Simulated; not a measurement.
Results at the PBE0-D4/def2-TZVP geometry: LUMO energy (ωB97M-V/def2-TZVPP) 0.22 eV; HOMO–LUMO gap (PBE/def2-TZVPP) 2.87 eV; size of the dipole moment (B3LYP/def2-TZVPP) 2.46 D.

Which molecule gave them?
A. `C[Se]CC=N`
B. `FC1(F)C=CO1`
C. `O=C1CC1(F)F`
D. `CN1C=N[SiH]1F`

C. The others give `C[Se]CC=N`: 1.88, 4.06, 2.44; `CN1C=N[SiH]1F`: 1.69, 4.31, 3.67; `FC1(F)C=CO1`: 1.54, 4.47, 2.71.

B3LYP here is the variant with VWN-RPA as its local correlation; programs differ in this.

Wall times of runs on species here: PBE0-D4/def2-TZVP relaxation (4 runs), 19 to 41 s each. They ran on 4 threads of various Arm Neoverse and Intel Xeon processors. Shared hosts; development build.
